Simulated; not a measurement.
The numbers below are computed, except where a source is named.
The moscovium ion Mc12+, configuration [Rn] 5f13 6d4 (not the ground configuration).

Level of theory: scalar-relativistic Kohn-Sham, PBEsol, spin-polarised, spherical densities, finite nucleus; open shells are filled with parallel spins first (spin-orbit coupling, left out, can overturn this in heavy ions); Fermi nuclear charge, rms radius 6.1 fm (estimated from 0.836 A^(1/3) + 0.57 fm) (a radial shooting solver on a logarithmic mesh with Libxc functionals).

Energy parts (hartree):
| part | energy |
|---|---|
| total | -50372.7810 |
| kinetic | 68360.2145 |
| electron-nucleus | -135002.6428 |
| Hartree | 16969.4479 |
| exchange-correlation | -699.8006 |

Orbitals (lengths in bohr, moments of r in powers of bohr; <r^-3> diverges for s and p1/2; r(90%) holds 90 % of the orbital's charge):
orbital,occ.,eigenvalue (hartree),<r^-3>,<r^2>,r(90%)
1s up,1,-7606.812,-,0.0001276,0.0179
1s down,1,-7606.812,-,0.0001276,0.0179
2s up,1,-1575.990,-,0.001847,0.0621
2s down,1,-1575.978,-,0.001847,0.0621
2p up,3,-1161.999,132400,0.001989,0.0662
2p down,3,-1161.988,132400,0.001989,0.0662
3s up,1,-430.8350,-,0.01210,0.152
3s down,1,-430.8183,-,0.01210,0.152
3p up,3,-320.8361,35250,0.01491,0.170
3p down,3,-320.8178,35260,0.01491,0.170
3d up,5,-257.8035,2963,0.01282,0.162
3d down,5,-257.7840,2963,0.01282,0.162
4s up,1,-130.1725,-,0.05398,0.313
4s down,1,-130.1544,-,0.05398,0.313
4p up,3,-94.61534,10360,0.06975,0.357
4p down,3,-94.59962,10360,0.06974,0.357
4d up,5,-70.66814,824.8,0.07534,0.377
4d down,5,-70.64994,824.8,0.07533,0.376
4f up,7,-48.95316,193.7,0.06756,0.367
4f down,7,-48.93167,193.7,0.06754,0.367
5s up,1,-40.19459,-,0.2054,0.602
5s down,1,-40.14464,-,0.2053,0.602
5p up,3,-28.22263,3049,0.2791,0.705
5p down,3,-28.16886,3049,0.2790,0.704
5d up,5,-19.35806,217.9,0.3529,0.802
5d down,5,-19.30217,218.0,0.3524,0.801
5f up,7,-11.28022,39.80,0.4733,0.953
5f down,6,-11.21420,40.00,0.4700,0.949
6s up,1,-13.46583,-,0.7887,1.18
6s down,1,-13.36837,-,0.7821,1.17
6p up,3,-9.89571,751.1,1.146,1.42
6p down,3,-9.75299,765.1,1.137,1.41
6d up,4,-7.11471,46.91,1.651,1.71
6d down,0,-6.94821,47.34,1.654,1.72

The highest occupied level is 6d up at -193.60 eV. Spin moment in Bohr magnetons: 5. The spin density at the nucleus is -380.7 e/bohr^3 (1s -4.3, 2s -40.9, 3s -16.7, 4s 45.5, 5s -65.9, 6s -298.3).

Cost: the run behind this took 0.26 s of wall time on one thread (processor not recorded).
